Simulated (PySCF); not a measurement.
Constitutional and geometric isomers with formula C3H4Cl2. All species are isolated molecules in the gas phase. Strings in code marks are SMILES.

The HOMO–LUMO gap from two functionals at the same geometries (B3LYP-D3(BJ)/def2-TZVP), both in PySCF: PBE-D3(BJ)/def2-TZVP and M06-2X/def2-TZVP. 

| species | PBE-D3(BJ)/def2-TZVP (eV) | M06-2X/def2-TZVP (eV) |
|---|---|---|
| `Cl/C=C(/Cl)C` | 4.68 | 8.91 |
| `ClC1(Cl)CC1` | 5.54 | 10.32 |
| `CC=C(Cl)Cl` | 4.83 | 9.06 |

Over these rows, drawn at random from the members with no instability flagged (it was tested for open shells, ions and some series alone), PBE minus M06-2X: mean -4.41 eV, from -4.78 eV to -4.22 eV.
